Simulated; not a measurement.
Cu(THT)(OtBu) (C₈H₁₇CuOS). The state is a singlet with charge 0. Geometry PBE-D4/def2-SVP.

```xyz
28

Cu    0.3135    0.1678   -0.0628
S     1.9381    0.7844    1.2224
C     1.8679   -0.4895    2.6061
C     1.2633    0.2160    3.8279
C     0.3333    1.3270    3.3232
C     1.1303    2.0939    2.2734
H     2.8960   -0.8613    2.7781
H     1.2427   -1.3231    2.2365
H     0.7321   -0.5124    4.4738
H     2.0737    0.6652    4.4399
H    -0.5722    0.8897    2.8503
H    -0.0007    1.9956    4.1436
H     0.5211    2.7295    1.6044
H     1.9366    2.7071    2.7257
O    -1.1475   -0.3434   -0.9771
C    -1.1122   -0.6488   -2.3476
C    -0.1830   -1.8543   -2.6051
C    -2.5537   -1.0055   -2.7652
C    -0.6207    0.5666   -3.1622
H    -0.1704   -2.1733   -3.6693
H     0.8558   -1.5917   -2.3082
H    -0.5063   -2.7125   -1.9816
H    -2.9140   -1.8632   -2.1622
H    -2.6286   -1.2694   -3.8405
H    -3.2236   -0.1459   -2.5622
H     0.4205    0.8175   -2.8632
H    -1.2582    1.4464   -2.9395
H    -0.6336    0.3876   -4.2587
```

Single mean-field runs in def2-TZVP are fitted with def2-universal-jkfit.

Question: Estimate the orbital energies around the gap (eV) with HF/STO-3G, PBE-D4/def2-TZVP, BLYP-D4/def2-TZVP, PBE0-D4/def2-SVP, PBE0-D4/def2-TZVP.

Answer: 
```
orbital  HF/STO-3G  PBE-D4/def2-TZVP  BLYP-D4/def2-TZVP  PBE0-D4/def2-SVP  PBE0-D4/def2-TZVP
HOMO−13     -12.28             -8.73              -8.64            -10.07             -10.18
HOMO−12     -11.94             -8.70              -8.59            -10.02             -10.11
HOMO−11     -11.79             -8.10              -7.99             -9.27              -9.39
HOMO−10     -11.49             -7.88              -7.82             -9.17              -9.25
 HOMO−9     -11.17             -7.54              -7.43             -8.86              -9.01
 HOMO−8     -10.98             -7.35              -7.27             -8.58              -8.71
 HOMO−7      -9.75             -7.28              -7.16             -8.52              -8.59
 HOMO−6      -8.59             -6.18              -6.08             -7.63              -7.89
 HOMO−5      -8.45             -5.89              -5.77             -7.26              -7.62
 HOMO−4      -7.79             -5.62              -5.52             -7.25              -7.61
 HOMO−3      -6.62             -5.61              -5.51             -7.17              -7.36
 HOMO−2      -5.58             -5.45              -5.36             -6.77              -7.03
 HOMO−1      -5.57             -4.58              -4.48             -5.46              -5.78
   HOMO      -2.30             -4.26              -4.15             -5.25              -5.56
   LUMO       5.26             -1.50              -1.37             -0.27              -0.60
 LUMO+1       5.52             -0.86              -0.79              0.29              -0.03
 LUMO+2       9.79             -0.57              -0.48              0.66               0.30
 LUMO+3      11.23              0.20               0.22              1.51               1.05
 LUMO+4      14.45              0.67               0.70              2.01               1.52
 LUMO+5      15.16              0.76               0.78              2.05               1.61
```

Run times: 5 timed runs behind this (inputs of 28 atoms) needed 1.5 to 3.3 s of wall time each (median 2.3 s), on one NVIDIA H100 GPU, with 2 threads of AMD EPYC 7R13. Among them: PBE0-D4/def2-SVP single point, 2.3 s; PBE-D4/def2-TZVP single point, 2.3 s; PBE0-D4/def2-TZVP single point, 3.1 s; BLYP-D4/def2-TZVP single point, 3.3 s. Launch command: `dft run in.yaml --threads 2 --pin off --events-out ev --progress --plain --max-ram 22528MiB --backend cuda --devices 0, --max-vram 18GiB`. Each time covers all that its run computed. The hosts and some GPUs were shared, and the program was a development build.
